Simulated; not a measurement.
Several starts with the same atoms were relaxed. CH4Cl2Si. Multiplicity 1 throughout.

Each start was first relaxed at a cheaper level, as named. Atoms are numbered as in the pre-relaxed start A:

```xyz
8

Si     0.8839    -0.1872     0.1283
C     -0.9729    -0.0526    -0.1039
Cl    -1.5784     1.5157     0.4843
Cl     1.8384     1.1726    -1.0712
H      1.2434     0.0849     1.5371
H      1.3185    -1.5462    -0.2798
H     -1.2525    -0.1479    -1.1539
H     -1.4805    -0.8390     0.4590
```
Charge 0, spin multiplicity 1.

Method: frozen-core MP2/def2-TZVP, restricted as run.

|  | start | first stationary point | final structure | point group | ΔE (kcal/mol) |
|---|---|---|---|---|---|
| A | ClC[SiH2]Cl; pre-relaxed with PBE0/def2-TZVP | minimum | same bonds | C1 | 45.8 |
| B | [SiH3]C(Cl)Cl; pre-relaxed with PBE0/def2-TZVP | minimum | same bonds | Cs | 86.5 |
| C | C[SiH](Cl)Cl; pre-relaxed with PBE0/def2-TZVP | minimum | same bonds | Cs | 0.0 |

ΔE is the electronic energy of the final structure above the lowest one found. Bonds are judged by distance (1.2 times the sum of covalent radii, 1.32 for bridging hydrogen, 1.5 where pieces are held stiffly; atoms across a flat four-ring of two O, N, S or halogen bridges, and doubly bridged s-block atoms, are not joined). A few starts can't show that the lowest structure is among them. Each isomer stands in the conformation that its start led to.
